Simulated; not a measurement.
Reactions of `C[CH](Cl)[ZnH]`.

Computed with an electronic-structure code on PBE0-D4/def2-TZVP structures; ΔE is electronic, products minus reactants. CBS: MP2 limit from def2 TZ/QZ plus the TZ coupled-cluster correction, frozen cores. This one scheme is used for every species. DFT in def2-TZVPP. For Ti outer-core shells are correlated without core-valence functions, which leaves a few kJ/mol of doubt a bond. Scalar relativity is left out up to krypton. One conformer a species, not always the lowest.

```
                                                                                 reaction  CCSD(T)/CBS(def2) (kJ/mol)
                                           `C[CH](Cl)[ZnH]` + H–F → `C[CH](F)[ZnH]` + HCl                           ?
                              `C[CH](Cl)[ZnH]` + `C[SiH2]N` → `C[SiH2][NH][ZnH]` + `CCCl`                         -70
                         `C[CH](Cl)[ZnH]` + `OCO[SiH3]` → `[SiH3]O[CH2][ZnH]` + `CC(O)Cl`                          15
                     `C[CH](Cl)[ZnH]` + `O[SiH2][AlH2]` → `[AlH2][SiH2][ZnH]` + `CC(O)Cl`                          71
                         `C[CH](Cl)[ZnH]` + `CC(C)B(O)O` → `COB(O)C(C)C` + `Cl[CH2][ZnH]`                           ?
                               `C[CH](Cl)[ZnH]` + acetaldehyde → `O=C[CH2][ZnH]` + `CCCl`                         -28
                                           `C[CH](Cl)[ZnH]` + HCl → `CC(Cl)Cl` + `[ZnH2]`                          43
`C[CH](Cl)[ZnH]` + `[OH][Ti]([F])([SH])[Cl]` → `C[O][Ti]([F])([SH])[Cl]` + `Cl[CH2][ZnH]`                           ?
                               `C[CH](Cl)[ZnH]` + dimethylamine → `C[N](C)[ZnH]` + `CCCl`                         -38
                                 `C[CH](Cl)[ZnH]` + `BN(C)C` → `B[N](C)[ZnH]` + `CC(C)Cl`                         -81
```

Task: Fill in the missing values. (An estimate is asked.)

Result: Computed: `C[CH](Cl)[ZnH]` + H–F → `C[CH](F)[ZnH]` + HCl: +43.7 kJ/mol; `C[CH](Cl)[ZnH]` + `CC(C)B(O)O` → `COB(O)C(C)C` + `Cl[CH2][ZnH]`: +60.0 kJ/mol; `C[CH](Cl)[ZnH]` + `[OH][Ti]([F])([SH])[Cl]` → `C[O][Ti]([F])([SH])[Cl]` + `Cl[CH2][ZnH]`: +34.2 kJ/mol.

Largest T1 diagnostic: 0.025, for `[OH][Ti]([F])([SH])[Cl]`, so its coupled-cluster energy is less sure.

Wall-clock times of runs on species here (2 to 18 atoms): PBE0-D4/def2-TZVPP single point (26 runs), 0.15 to 7.5 s each on 2 to 4 threads, plus one NVIDIA H100 GPU for 3 of the runs; PBE0-D4/def2-TZVP relaxation (26 runs), 0.65 to 75 s each on 2 to 4 threads, plus one NVIDIA H100 GPU for 4 of the runs; CCSD(T)/def2-TZVPP single point (16 runs), 0.25 s to 6.8 min each on 2 to 4 threads, plus one NVIDIA H100 GPU for 4 of the runs; PBE0-D4/def2-TZVP vibrational analysis (18 runs), 1.2 s to 5 min each on 2 to 4 threads. They ran on various AMD EPYC, Arm Neoverse and Intel Xeon processors (where recorded). Some hosts and some GPUs were shared with other jobs. The program was a development build.
